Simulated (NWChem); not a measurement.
System: C$_{3}$H$_{4}$F$_{2}$O; SMILES O[C@H]1CC1(F)F

Here is an NWChem input.

```
start job
memory heap 200 mb stack 900 mb global 1100 mb
geometry units angstroms noautosym nocenter noautoz
  O      0.318482     1.930814     0.334356
  C     -0.531872     0.828829     0.300754
  C     -0.875785     0.145944    -1.049234
  C      0.005143    -0.507940    -0.050524
  F     -0.389285    -1.622302     0.601105
  F      1.343238    -0.562710    -0.310760
  H      1.227795     1.603341     0.234982
  H     -1.331078     0.883471     1.036162
  H     -1.881978    -0.242275    -1.178704
  H     -0.402074     0.554203    -1.937763
end
basis spherical
  * library pcsseg-1
end
dft
  xc pbe0
  iterations 150
end
property
  shielding
end
task dft property
```

NWChem printed, in part:

```
             Northwest Computational Chemistry Package (NWChem) 7.3.0
             --------------------------------------------------------

                             Geometry "geometry" -> ""
                             -------------------------

 Output coordinates in angstroms (scale by  1.889725989 to convert to a.u.)

  No.       Tag          Charge          X              Y              Z
 ---- ---------------- ---------- -------------- -------------- --------------
    1 O                    8.0000     0.31848200     1.93081400     0.33435600
    2 C                    6.0000    -0.53187200     0.82882900     0.30075400
    3 C                    6.0000    -0.87578500     0.14594400    -1.04923400
    4 C                    6.0000     0.00514300    -0.50794000    -0.05052400
    5 F                    9.0000    -0.38928500    -1.62230200     0.60110500
    6 F                    9.0000     1.34323800    -0.56271000    -0.31076000
    7 H                    1.0000     1.22779500     1.60334100     0.23498200
    8 H                    1.0000    -1.33107800     0.88347100     1.03616200
    9 H                    1.0000    -1.88197800    -0.24227500    -1.17870400
   10 H                    1.0000    -0.40207400     0.55420300    -1.93776300

 Effective nuclear repulsion energy (a.u.)     253.3448077498

                              NWChem Property Module
                              ----------------------

  itol2e modified to match energy
  convergence criterion.

                                 NWChem DFT Module
                                 -----------------

 Summary of "ao basis" -> "ao basis" (spherical)
 ------------------------------------------------------------------------------
       Tag                 Description            Shells   Functions and Types
 ---------------- ------------------------------  ------  ---------------------
 O                          pcsseg-1                 7       17   3s3p1d
 C                          pcsseg-1                 7       17   3s3p1d
 F                          pcsseg-1                 7       17   3s3p1d
 H                          pcsseg-1                 3        5   2s1p

  itol2e modified to match energy
  convergence criterion.

[...]

          -----------------------------------------
          Chemical Shielding Tensors (GIAO, in ppm)
          -----------------------------------------

                                NWChem CPHF Module
                                ------------------

  scftype          =     RHF
  nclosed          =       24
  nopen            =        0
  variables        =     2352
  # of vectors     =        3
  tolerance        = 0.10D-03
  level shift      = 0.00D+00
  max iterations   =       50
  max subspace     =       30

 SCF residual:    2.0837728523504751E-004

Iterative solution of linear equations
  No. of variables     2352
  No. of equations        3
  Maximum subspace       30
        Iterations       50
       Convergence  1.0D-04

   iter   nsub   residual    time
   ----  ------  --------  ---------
     1      3    2.39D-01      69.2
     2      6    1.38D-02      74.8
     3      9    1.01D-03      80.0
     4     12    6.61D-05      85.5

      Atom:    1  O
        Diamagnetic
    403.3170      7.6609     -1.3786
      7.6609    395.9100      1.1957
     -1.3786      1.1957    373.6442

        Paramagnetic
    -47.8674     -6.2044     -7.2332
     -6.2044   -105.3574     -6.1412
     -7.2332     -6.1412    -84.4663

        Total Shielding Tensor
    355.4496      1.4565     -8.6119
      1.4565    290.5525     -4.9455
     -8.6119     -4.9455    289.1780

           isotropic =     311.7267
          anisotropy =      67.3335

          Principal Components and Axis System
                 1           2           3
              356.6157    294.1523    284.4121

      1         0.9912     -0.1038      0.0827
      2         0.0315      0.7893      0.6131
      3        -0.1289     -0.6051      0.7856

      Atom:    2  C
        Diamagnetic
    240.1444      3.8714      4.0581
      3.8714    251.9349      2.1595
      4.0581      2.1595    238.5970

        Paramagnetic
   -102.6705     41.7767    -12.3319
     41.7767   -112.1551    -22.3807
    -12.3319    -22.3807   -123.4242

        Total Shielding Tensor
    137.4739     45.6481     -8.2739
     45.6481    139.7798    -20.2212
     -8.2739    -20.2212    115.1727

           isotropic =     130.8088
          anisotropy =      88.5399

          Principal Components and Axis System
                 1           2           3
              189.8354    112.8147     89.7762

      1         0.6572      0.4411      0.6112
      2         0.7060     -0.0762     -0.7041
      3        -0.2640      0.8942     -0.3615

      Atom:    3  C
        Diamagnetic
    245.8740     -3.0588      5.0735
     -3.0588    250.3912      1.4805
      5.0735      1.4805    248.2188

        Paramagnetic
    -80.6238     24.2142    -19.9330
     24.2142    -84.1992    -10.1145
    -19.9330    -10.1145    -91.9285

        Total Shielding Tensor
    165.2502     21.1554    -14.8595
     21.1554    166.1920     -8.6340
    -14.8595     -8.6340    156.2904

           isotropic =     162.5775
          anisotropy =      47.4331

          Principal Components and Axis System
                 1           2           3
              194.1996    151.5417    141.9913

      1         0.6658     -0.1105      0.7379
      2         0.6274      0.6182     -0.4735
      3        -0.4039      0.7782      0.4809

      Atom:    4  C
        Diamagnetic
    239.3821      2.1470     -1.5318
      2.1470    240.8339     -1.8868
     -1.5318     -1.8868    235.0071

        Paramagnetic
   -160.9852     21.2536    -15.5743
     21.2536   -186.8834    -10.0479
    -15.5743    -10.0479   -168.8620

[...]
```

Level: PBE0/pcSseg-1, GIAO. All runs use the structure optimised with B3LYP/6-31G* (spherical d). The printed shielding anisotropy is the first printed principal value minus the mean of the other two.
